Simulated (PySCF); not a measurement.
**17O chemical shifts**

- GIAO PBE0/pcSseg-1 shieldings
- GFN2-xTB structure
- code: PySCF
- relativity neglected, one averaged value for each set of equivalent atoms, no solvent model, a single conformation

Shieldings were converted by a linear fit to measured shifts: 17O: δ = 266.70 − 0.911σ (rms 10.7 ppm, 155 shifts, 12.2 ppm with the 3 outliers that the fit left out vs liquid water, solution or neat liquid). Occasional misses reach two or three times the rms, and more in compound classes unlike the fitted ones.

(1) Give the 17O shifts of `C=C(C=C(C)C)O[SiH3]`, `CCOC(F)(F)COC`.

(2) Match the shifts 225.6, 56.4, -33.4 ppm to `C1CC1OC1C[SiH2]C1`, `CC/C=C(/CCF)[SiH2]O`, `c1coc(-c2cccs2)c1`.

Results:

(1) 
```
                                                 compound             environment  δ (ppm)
                                      C=C(C=C(C)C)O[SiH3]  oxygen bonded to C, Si     49.9
[CH3:1][CH2:2][O:3][C:4]([F:5])([F:6])[CH2:7][O:8][CH3:9]        O3: ether oxygen     68.5
[CH3:1][CH2:2][O:3][C:4]([F:5])([F:6])[CH2:7][O:8][CH3:9]        O8: ether oxygen    -26.7
```

(2) 225.6: c1coc(-c2cccs2)c1 (aromatic ring oxygen); 56.4: C1CC1OC1C[SiH2]C1 (ether oxygen); -33.4: CC/C=C(/CCF)[SiH2]O (oxygen bonded to Si, H).

Time and hardware: 5 timed runs behind this (PBE0/pcSseg-1 NMR shielding; inputs of 16 to 22 atoms) needed 31 to 63 s of wall time each (median 55 s), on one thread of various Arm Neoverse and Intel Xeon processors (where recorded). Some hosts were shared, so the times are rough.
